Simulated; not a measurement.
Trial structure: Ge(OH)4 (intended: SMILES [OH][Ge]([OH])([OH])[OH]), torsions set: O1-Ge2-O3-H7 = 60 deg, O1-Ge2-O4-H8 = 0 deg.

```xyz
9

O      0.5109     1.2867    -0.6592
Ge     0.0791    -0.0977     0.2713
O     -1.0942     0.2210     1.4919
O     -0.6052    -1.2633    -0.7989
O      1.5155    -0.6309     1.0488
H     -0.1209     1.5699    -1.3170
H     -1.9328     0.5560     1.1783
H     -0.6514    -1.0004    -1.7169
H      2.2987    -0.6414     0.5018
```
Charge 0, spin multiplicity 1.

Where does a relaxation with B3LYP (VWN5)/def2-TZVP, restricted take it?

After 14 energy evaluations the energy has fallen by 8.57 kcal/mol and the intended bonds are there. The end point (S4): minimum. The set torsions now read 154, 88°.

Final geometry:
Bond lengths (Å): O1–Ge2 1.767, O1–H6 0.964, Ge2–O3 1.767, Ge2–O4 1.767, Ge2–O5 1.767, O3–H7 0.964, O4–H8 0.964, O5–H9 0.964; angles (°): Ge2–O1–H6 112.3, O1–Ge2–O3 106.1, O1–Ge2–O4 116.4, O1–Ge2–O5 106.1, O3–Ge2–O4 106.1, O3–Ge2–O5 116.4, O4–Ge2–O5 106.1, Ge2–O3–H7 112.3, Ge2–O4–H8 112.3, Ge2–O5–H9 112.3.

Bonds are judged by distance (1.2 times the sum of covalent radii, 1.32 for bridging hydrogen, 1.5 where pieces are held stiffly; atoms across a flat four-ring of two O, N, S or halogen bridges, and doubly bridged s-block atoms, are not joined).
